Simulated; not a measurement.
The numbers below are computed, except where a source is named.
Fractional charge and spin in the 6p shell of protactinium: the spin-up occupation runs from 2 to 3 and the spin-down occupation from 2 to 3; the fullest corner is Pa3+, [Hg] 5f(up 1, down 1) 6p(up 3, down 3). Code: a radial shooting solver on a logarithmic mesh with Libxc functionals. Model: scalar-relativistic Kohn-Sham, SCAN, spin-polarised, spherical densities, finite nucleus; meta-GGA in the generalised Kohn-Sham scheme; Fermi nuclear charge, rms radius of each element as measured or else 0.836 A^(1/3) + 0.57 fm. Energy (eV) minus the two flat planes that join the four corners (they meet along the diagonal where the two added fractions sum to one electron); zero is where a piecewise linear energy would lie.

down \ up,2,2.25,2.5,2.75,3
2,0.000,-1.034,-1.379,-1.036,0.000
2.25,-1.034,-1.265,-0.811,0.317,-0.986
2.5,-1.379,-0.811,0.432,-0.773,-1.306
2.75,-1.036,0.317,-0.773,-1.206,-0.977
3,0.000,-0.986,-1.306,-0.977,0.000

Corners above the fullest one (they belong to Pa4+ and the next ion): (up 3, down 2) 50.001 eV, (up 2, down 3) 50.001 eV, (up 2, down 2) 112.46 eV. With half an added electron in each spin the energy lies 0.432 eV from the planes, and with half an added electron in spin up alone -1.379 eV. The planes are only a guide here: the flat-plane condition holds for ground states with one frontier orbital, while this shell lies below other occupied shells, so the corners above the fullest one are inner-hole states and not the ground states of those ions.

Time and hardware: 15 timed runs behind this took 0.31 to 0.35 s of wall time each (median 0.33 s), on one thread (processor not recorded).
